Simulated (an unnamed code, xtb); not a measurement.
**C2H6Al2: which of two structures lies lower**

We compare a, `[CH2]1[CH2][AlH][AlH]1`, a singlet, with b, a singlet given by its coordinates. Both are isolated molecules in the gas phase, relaxed with B3LYP/6-31G*.

a (Å):

```xyz
10

C    -1.7413   -0.0307    0.9880
C    -1.8354   -1.2461    0.0088
Al   -1.7643   -0.9054    2.7978
Al   -1.2088   -2.7863    1.1384
H    -2.1404   -0.2988    4.2343
H    -0.6268   -4.2167    0.7045
H    -0.7517    0.4468    0.8879
H    -2.4756    0.7581    0.7766
H    -1.3428   -1.0682   -0.9565
H    -2.8943   -1.4469   -0.2279
```

b (Å):

```xyz
10

C    -1.1912   -1.5783   -0.2466
C    -2.0162   -0.4681    2.2805
Al   -0.8633   -1.9634    1.6717
Al   -2.7320   -0.5283    0.4313
H    -0.4209   -0.8469   -0.5610
H    -1.2468   -2.3328   -1.0357
H    -0.1413   -3.1627    2.4343
H    -1.3688    0.4287    2.3427
H    -2.6257   -0.4773    3.1881
H    -4.1271   -0.1019   -0.2115
```

Close contacts (Å): C1–Al3 1.98, C1–Al4 1.98, C2–Al3 1.98, C2–Al4 1.98, Al3–Al4 2.66, C1–H5 1.11, C1–H6 1.09, C2–H8 1.11, C2–H9 1.09, Al3–H7 1.59, Al4–H10 1.59.

Task: Which of the two would you expect CCSD(T)/def2-SVP + ΔMP2/def2-TZVPP electronic energies to favour?

Result: Structure b; the calculation gives E(b) − E(a) = −0.974 eV.

The same difference at several levels:

```json
{"level": "GFN2-xTB", "geometry": "GFN2-xTB", "E(b) − E(a) (eV)": "−0.297", "departure from the last row (eV)": "+0.677", "job, with rough time for the two": "optimisation"}
{"level": "HF/STO-3G", "geometry": "GFN2-xTB", "E(b) − E(a) (eV)": "−1.287", "departure from the last row (eV)": "−0.313", "job, with rough time for the two": "single point, 1.3 s"}
{"level": "r2SCAN-D4/def2-SVP", "geometry": "GFN2-xTB", "E(b) − E(a) (eV)": "−0.892", "departure from the last row (eV)": "+0.082", "job, with rough time for the two": "single point, 13 s"}
{"level": "B3LYP/6-31G*", "geometry": "B3LYP/6-31G*", "E(b) − E(a) (eV)": "−0.817", "departure from the last row (eV)": "+0.157", "job, with rough time for the two": "optimisation, 4.4 min"}
{"level": "HF/def2-SVP", "geometry": "B3LYP/6-31G*", "E(b) − E(a) (eV)": "−0.888", "departure from the last row (eV)": "+0.086", "job, with rough time for the two": "part of the CCSD(T) run"}
{"level": "MP2/def2-SVP", "geometry": "B3LYP/6-31G*", "E(b) − E(a) (eV)": "−0.971", "departure from the last row (eV)": "+0.003", "job, with rough time for the two": "part of the CCSD(T) run"}
{"level": "CCSD(T)/def2-SVP", "geometry": "B3LYP/6-31G*", "E(b) − E(a) (eV)": "−0.849", "departure from the last row (eV)": "+0.125", "job, with rough time for the two": "single point"}
{"level": "CCSD(T)/def2-SVP + ΔMP2/def2-TZVPP", "geometry": "B3LYP/6-31G*", "E(b) − E(a) (eV)": "−0.974", "departure from the last row (eV)": "", "job, with rough time for the two": "single point, 79 s"}
```

None of the levels shown reverses the order. The largest departure from CCSD(T)/def2-SVP + ΔMP2/def2-TZVPP is that of GFN2-xTB, 0.677 eV. The last row adds to CCSD(T) the change of the MP2 difference between the two basis sets, here −0.125 eV.

With harmonic frequencies from B3LYP/6-31G* (ideal gas, rigid rotor, one conformer each, 298.15 K, 1 atm): on the last row, ΔE + ΔZPE = −1.057, ΔH = −1.049, ΔG = −1.056 eV.

The correlated steps freeze 12 core orbitals. Mirror images aren't counted in ΔG. Run with the unnamed code, xtb 6.7.1; the last row on 1 thread of AMD EPYC (Zen 3) on a shared host.
